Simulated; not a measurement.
Isomers of C₂H₁₀B₂ (singlet), relaxed with PBE0-D4/def2-SVP; total energies from the program at CCSD(T)/def2-TZVP.

```json
{"isomer": "A", "description": "BMe2(k2-BH4) (C2H10B2)", "energy (Eh)": "-131.62784"}
{"isomer": "B", "description": "diborane 1,2-di Me (C2H10B2)", "energy (Eh)": "-131.62599"}
{"isomer": "C", "description": "diborane mono Et (C2H10B2)", "energy (Eh)": "-131.60995"}
```

Correlated methods freeze 4 core orbitals.

Question: Work out the relative energies (1 Eh = 2625.5 kJ/mol) and the Boltzmann populations at 500 K from electronic energies alone (R = 8.314 J/mol/K).

Answer: ΔE: A 0.0, B 4.9, C 47.0 kJ/mol. RT = 4.16 kJ/mol. Factors exp(−ΔE/RT): A 1, B 0.308, C 1.24e-05; sum 1.308. Populations: A 76.5 %, B 23.5 %, C 0.0 %. Zero-point energy, vibrational entropy and symmetry numbers are left out and can shift these; an error of 4 kJ/mol changes a ratio by a factor of 2.6. Over the other density-functional and correlated levels in def2 sets, the gap between A and B ranges from 3 to 5 kJ/mol.

Timing: 3 timed runs behind this (CCSD(T)/def2-TZVP single point; inputs of 14 atoms) needed 52 to 58 s of wall time each, on 2 threads of Arm Neoverse V1. The hosts were shared, so the times are rough. The program was a development build.
